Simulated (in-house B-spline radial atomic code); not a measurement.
# Removing one electron from Th LXXVII (Th76+)

Closed shell [Ne] 3s2 (3p1/2)2. Computed with a B-spline radial code for spherical atoms: Koopmans values of Dirac-Hartree-Fock plus a diagonal self-energy, in second order or with its direct term screened (direct RPA, with the hole-particle interaction, or full time-dependent Hartree-Fock), linearised in energy; no-pair Dirac-Coulomb Hamiltonian, finite nucleus. Shifts add to the Koopmans value (the ΔSCF shift is orbital relaxation alone); the final value takes TDHF screening with Breit and QED.

The shells are closed in jj coupling only; the real ground state mixes other jj configurations.

Command:
```bash
python run_mb.py task.json out
```
Settings (nuclear radius in fm, box in bohr, cutoff in hartree; a minus after a letter marks j = l - 1/2):
```
basis_form          2
Z                   90
core_configuration  [Ne] 3s2 3p-2
rms_radius          5.7848
mass_number         232
speed_of_light      137.036
box_radius          1.903
lmax                7
intervals           55
virtual_cutoff      32400.0
```

Run time, properties included: 2.9 s on 1 thread of AMD EPYC 9R14 (shared host).

Energies in eV:

```
subshell  Koopmans  ΔSCF shift  second order  direct RPA  hole-particle   TDHF  Breit + QED     final
   3p1/2  10810.24      -0.703             ?           ?              ?      ?            ?         ?
   3s1/2  11044.80      -0.581         0.797       0.913          0.675  0.691      -23.923  11021.57
```

(1) What does the self-energy do to 3p1/2?

Results:

(1) It shifts the removal energy by 1.439 eV in second order, 1.437 with direct RPA, 1.388 with the hole-particle term and 1.412 with TDHF screening (quasi-particle weight 0.999); Breit and QED add -23.548 eV. The final value is 10788.10 eV, against 10790 ± 110 eV (NIST, tabulated theory).
